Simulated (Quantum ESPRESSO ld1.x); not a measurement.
Input (ld1.x (Quantum ESPRESSO 7.5)):

```
 &input
    atom='U',
    iswitch=1,
    rel=1,
    lsd=1,
    dft='PZ',
    config='[Hg] 6p4 7s0 5f0',
    verbosity='high',
    prefix='ld1',
    max_out_wfc=37,
    file_charge='ld1.rho',
 /
```

Output:

```
     Program LD1 v.7.5 starts

     --------------------------- All-electron run ----------------------------

     scalar relativistic calculation

     atomic number is 92.00
     dft =PZ   lsd =1 sic =0 latt =0  beta=0.20 tr2=1.0E-14
     Exchange-correlation= PZ
                           (   1   1   0   0   0   0   0)
     mesh =2141 r(mesh) =  99.30654 a.u. xmin = -8.00 dx = 0.00800
     1 Ry =  13.60569312 eV, c = 137.03599908

     n l     nl                  e(Ry)          e(Ha)          e(eV)
     1 0     1S 1( 1.00)   -8535.725031309   -4267.862515655-116134.4553582
     2 0     2S 1( 1.00)   -1602.651307259    -801.325653630 -21805.1818697
     2 1     2P 1( 3.00)   -1332.440992477    -666.220496238 -18128.7832481
     3 0     3S 1( 1.00)    -410.729876486    -205.364938243  -5588.2646559
     3 1     3P 1( 3.00)    -335.771733878    -167.885866939  -4568.4071705
     4 0     4S 1( 1.00)    -110.626700252     -55.313350126  -1505.1529348
     4 1     4P 1( 3.00)     -86.141893417     -43.070946709  -1172.0201669
     3 2     3D 1( 5.00)    -270.877596099    -135.438798050  -3685.4774464
     5 0     5S 1( 1.00)     -30.783804769     -15.391902385   -418.8350009
     5 1     5P 1( 3.00)     -23.137371470     -11.568685735   -314.7999759
     4 2     4D 1( 5.00)     -61.570717493     -30.785358747   -837.7122876
     6 0     6S 1( 1.00)     -10.648318635      -5.324159318   -144.8777556
     5 2     5D 1( 5.00)     -15.070972123      -7.535486061   -205.0510218
     4 3     4F 1( 7.00)     -35.520172954     -17.760086477   -483.2765729
     6 1     6P 1( 3.00)      -8.421679684      -4.210839842   -114.5827894
     7 0     7S 1( 0.00)      -5.190425834      -2.595212917    -70.6193411
     5 3     5F 1( 0.00)      -7.556770865      -3.778385433   -102.8151054
     1 0     1S 2( 1.00)   -8535.715817076   -4267.857908538-116134.3299922
     2 0     2S 2( 1.00)   -1602.646153341    -801.323076671 -21805.1117471
     2 1     2P 2( 3.00)   -1332.433940089    -666.216970044 -18128.6872955
     3 0     3S 2( 1.00)    -410.723997649    -205.361998825  -5588.1846703
     3 1     3P 2( 3.00)    -335.765379565    -167.882689783  -4568.3207157
     4 0     4S 2( 1.00)    -110.617921468     -55.308960734  -1505.0334934
     4 1     4P 2( 3.00)     -86.132501690     -43.066250845  -1171.8923859
     3 2     3D 2( 5.00)    -270.871600810    -135.435800405  -3685.3958764
     5 0     5S 2( 1.00)     -30.762553179     -15.381276589   -418.5458582
     5 1     5P 2( 3.00)     -23.113605502     -11.556802751   -314.4766234
     4 2     4D 2( 5.00)     -61.560650110     -30.780325055   -837.5753138
     6 0     6S 2( 1.00)     -10.535363347      -5.267681673   -143.3409206
     5 2     5D 2( 5.00)     -15.035645821      -7.517822910   -204.5703829
     4 3     4F 2( 7.00)     -35.509903280     -17.754951640   -483.1368469
     6 1     6P 2( 1.00)      -8.297760991      -4.148880496   -112.8967897
     7 0     7S 2( 0.00)      -5.132966740      -2.566483370    -69.8375703
     5 3     5F 2( 0.00)      -7.482281689      -3.741140845   -101.8016285

     final scf error:  9.1E-15 reached in  26 iterations

     Etot =  -55902.240565 Ry,  -27951.120282 Ha, -760588.730012 eV
     Total magnetization:    2.00 Bohr mag.

     Ekin =   65822.171271 Ry,   32911.085636 Ha,  895556.263004 eV
     Encl = -140944.007121 Ry,  -70472.003561 Ha,-1917640.908416 eV
     Eh   =   20127.583280 Ry,   10063.791640 Ha,  273849.721418 eV
     Exc  =    -907.987995 Ry,    -453.993997 Ha,  -12353.806018 eV

     normalization and overlap integrals

     s(1S/1S) =  1.000000  <r> =   0.0136  <r2> =    0.0003  r(max) =   0.0081
     s(1S/2S) = -0.054185
     s(1S/3S) = -0.023680
     s(1S/4S) = -0.012037
     s(1S/5S) = -0.006076
     s(1S/6S) = -0.002990
     s(1S/7S) = -0.001763
     s(2S/2S) =  1.000000  <r> =   0.0573  <r2> =    0.0039  r(max) =   0.0481
     s(2S/3S) = -0.015602
     s(2S/4S) = -0.007538
     s(2S/5S) = -0.003759
     s(2S/6S) = -0.001845
     s(2S/7S) = -0.001087
     s(2P/2P) =  1.000000  <r> =   0.0534  <r2> =    0.0035  r(max) =   0.0413
     s(2P/3P) = -0.011749
     s(2P/4P) = -0.005412
     s(2P/5P) = -0.002592
     s(2P/6P) = -0.001243
     s(3S/3S) =  1.000000  <r> =   0.1479  <r2> =    0.0250  r(max) =   0.1362
     s(3S/4S) = -0.005601
     s(3S/5S) = -0.002683
     s(3S/6S) = -0.001305
     s(3S/7S) = -0.000767
     s(3P/3P) =  1.000000  <r> =   0.1522  <r2> =    0.0269  r(max) =   0.1395
     s(3P/4P) = -0.004595
     s(3P/5P) = -0.002113
     s(3P/6P) = -0.001005
     s(4S/4S) =  1.000000  <r> =   0.3202  <r2> =    0.1157  r(max) =   0.3055
     s(4S/5S) = -0.001963
     s(4S/6S) = -0.000929
     s(4S/7S) = -0.000542
     s(4P/4P) =  1.000000  <r> =   0.3451  <r2> =    0.1352  r(max) =   0.3257
     s(4P/5P) = -0.001581
     s(4P/6P) = -0.000733
     s(3D/3D) =  1.000000  <r> =   0.1384  <r2> =    0.0224  r(max) =   0.1142
     s(3D/4D) = -0.003380
     s(3D/5D) = -0.001391
     s(5S/5S) =  1.000000  <r> =   0.6641  <r2> =    0.4926  r(max) =   0.6327
     s(5S/6S) = -0.000617
     s(5S/7S) = -0.000352
     s(5P/5P) =  1.000000  <r> =   0.7458  <r2> =    0.6236  r(max) =   0.7020
     s(5P/6P) = -0.000478
     s(4D/4D) =  1.000000  <r> =   0.3580  <r2> =    0.1475  r(max) =   0.3283
     s(4D/5D) = -0.001161
     s(6S/6S) =  1.000000  <r> =   1.3627  <r2> =    2.0583  r(max) =   1.2998
     s(6S/7S) = -0.000214
     s(5D/5D) =  1.000000  <r> =   0.8657  <r2> =    0.8478  r(max) =   0.7915
     s(4F/4F) =  1.000000  <r> =   0.3542  <r2> =    0.1469  r(max) =   0.2843
     s(4F/5F) = -0.000651
     s(6P/6P) =  1.000000  <r> =   1.5689  <r2> =    2.7299  r(max) =   1.4892
     s(7S/7S) =  1.000000  <r> =   2.4701  <r2> =    6.7519  r(max) =   2.4650
     s(5F/5F) =  1.000000  <r> =   1.1626  <r2> =    1.5592  r(max) =   0.9903
     s(1S/1S) =  1.000000  <r> =   0.0136  <r2> =    0.0003  r(max) =   0.0081
     s(1S/2S) = -0.054185
     s(1S/3S) = -0.023680
     s(1S/4S) = -0.012037
     s(1S/5S) = -0.006076
     s(1S/6S) = -0.003007
     s(1S/7S) = -0.001741
     s(2S/2S) =  1.000000  <r> =   0.0573  <r2> =    0.0039  r(max) =   0.0481
     s(2S/3S) = -0.015602
     s(2S/4S) = -0.007538
     s(2S/5S) = -0.003760
     s(2S/6S) = -0.001855
     s(2S/7S) = -0.001073
     s(2P/2P) =  1.000000  <r> =   0.0534  <r2> =    0.0035  r(max) =   0.0413
     s(2P/3P) = -0.011749
     s(2P/4P) = -0.005412
     s(2P/5P) = -0.002593
     s(2P/6P) = -0.001245
     s(3S/3S) =  1.000000  <r> =   0.1479  <r2> =    0.0250  r(max) =   0.1362
     s(3S/4S) = -0.005601
     s(3S/5S) = -0.002683
     s(3S/6S) = -0.001312
     s(3S/7S) = -0.000757
     s(3P/3P) =  1.000000  <r> =   0.1522  <r2> =    0.0269  r(max) =   0.1395
     s(3P/4P) = -0.004595
     s(3P/5P) = -0.002114
     s(3P/6P) = -0.001006
     s(4S/4S) =  1.000000  <r> =   0.3202  <r2> =    0.1157  r(max) =   0.3055
     s(4S/5S) = -0.001963
     s(4S/6S) = -0.000934
     s(4S/7S) = -0.000535
     s(4P/4P) =  1.000000  <r> =   0.3451  <r2> =    0.1352  r(max) =   0.3257
     s(4P/5P) = -0.001582
     s(4P/6P) = -0.000733
     s(3D/3D) =  1.000000  <r> =   0.1384  <r2> =    0.0224  r(max) =   0.1142
     s(3D/4D) = -0.003380
     s(3D/5D) = -0.001394
     s(5S/5S) =  1.000000  <r> =   0.6640  <r2> =    0.4924  r(max) =   0.6327
     s(5S/6S) = -0.000620
     s(5S/7S) = -0.000347
     s(5P/5P) =  1.000000  <r> =   0.7454  <r2> =    0.6226  r(max) =   0.7020
     s(5P/6P) = -0.000478
     s(4D/4D) =  1.000000  <r> =   0.3580  <r2> =    0.1474  r(max) =   0.3283
     s(4D/5D) = -0.001164
     s(6S/6S) =  1.000000  <r> =   1.3596  <r2> =    2.0505  r(max) =   1.2894
     s(6S/7S) = -0.000213
     s(5D/5D) =  1.000000  <r> =   0.8638  <r2> =    0.8436  r(max) =   0.7915
     s(4F/4F) =  1.000000  <r> =   0.3542  <r2> =    0.1468  r(max) =   0.2843
     s(4F/5F) = -0.000657
     s(6P/6P) =  1.000000  <r> =   1.5700  <r2> =    2.7358  r(max) =   1.4892
     s(7S/7S) =  1.000000  <r> =   2.4896  <r2> =    6.8534  r(max) =   2.4650
     s(5F/5F) =  1.000000  <r> =   1.1549  <r2> =    1.5393  r(max) =   0.9824

     ------------------------ End of All-electron run ------------------------
```

Run on one thread of a shared host, so times are rough (Intel(R) Xeon(R) Processor @ 2.60GHz): 0.95 s of CPU time, 1 s wall, 26 iterations on 2141 mesh points.
